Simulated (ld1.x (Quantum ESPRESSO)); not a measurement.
**Scattering properties, TM semilocal potential for lawrencium**

ld1.x (Quantum ESPRESSO) 7.5 input, shortened:

```
&input
   title='Lr', zed=103., rel=1, dft='PBESOL', iswitch=3,
   config='[Rn] 5f14 6d1 7s1.5 7p0.5'
 /
 &inputp
   pseudotype=1, tm=.true., lloc=0,
   nlcc=.true., new_core_ps=.true., rcore=1.65
 /
3
7P  2  1   0.50   0.00  3.20  3.20  0.0
6D  3  2   1.00   0.00  2.35  2.35  0.0
7S  1  0   1.50   0.00  2.80  2.80  0.0
 &test
   configts(1)='6d1 7s1.5 7p0.5'
 /
```

The phase is arctan(r·u′/u) with u = r·R(r), unwrapped; energies in Ry, scanned from -2 to 5 Ry. A pole is an energy at which the radial function vanishes at the test radius. The pseudo phase is shifted by a multiple of π to meet the all-electron one at the reference energy, and phase errors are pseudo minus all-electron; the curves can meet again beyond the range given. Levels narrower than the energy grid can be missing from the lists of poles.

| channel | radius (bohr) | reference energy (Ry) | poles, all-electron | poles, pseudo | unbroken range about the reference energy with phases within 0.05 rad | phase error 1 Ry above the reference energy (rad) |
| --- | --- | --- | --- | --- | --- | --- |
| s | 3.48 | -0.43 | 0.53 | 0.50, 4.18 | below 1.6 | -0.007 |
| p | 3.48 | -0.11 | 1.92 | 1.23, 3.95 | below 0.2 | -0.102 |
| d | 3.48 | -0.15 | 0.28, 4.04 | 0.28, 3.92 | below 1.6 | -0.003 |

Phases in the s channel:

| E (Ry) | all-electron | pseudo |
| --- | --- | --- |
| -2.00 | 1.312 | 1.311 |
| -1.76 | 1.282 | 1.281 |
| -1.52 | 1.239 | 1.237 |
| -1.28 | 1.171 | 1.169 |
| -1.04 | 1.049 | 1.047 |
| -0.80 | 0.768 | 0.766 |
| -0.56 | -0.041 | -0.042 |
| -0.32 | -0.975 | -0.976 |
| -0.08 | -1.315 | -1.317 |
| 0.16 | -1.459 | -1.462 |
| 0.40 | -1.540 | -1.545 |
| 0.64 | -1.595 | -1.603 |
| 0.88 | -1.639 | -1.651 |
| 1.12 | -1.680 | -1.697 |
| 1.36 | -1.722 | -1.750 |
| 1.60 | -1.770 | -1.820 |
| 1.84 | -1.834 | -1.931 |
| 2.08 | -1.928 | -2.161 |
| 2.32 | -2.095 | -2.821 |
| 2.56 | -2.462 | -3.883 |
| 2.80 | -3.267 | -4.311 |
| 3.04 | -3.980 | -4.476 |
| 3.28 | -4.284 | -4.563 |
| 3.52 | -4.427 | -4.618 |
| 3.76 | -4.508 | -4.658 |
| 4.00 | -4.561 | -4.690 |
| 4.24 | -4.599 | -4.719 |
| 4.48 | -4.627 | -4.747 |
| 4.72 | -4.650 | -4.776 |
| 4.96 | -4.669 | -4.811 |

Timing: the run behind this needed 1.7 s (wall time) on one thread (processor not recorded).
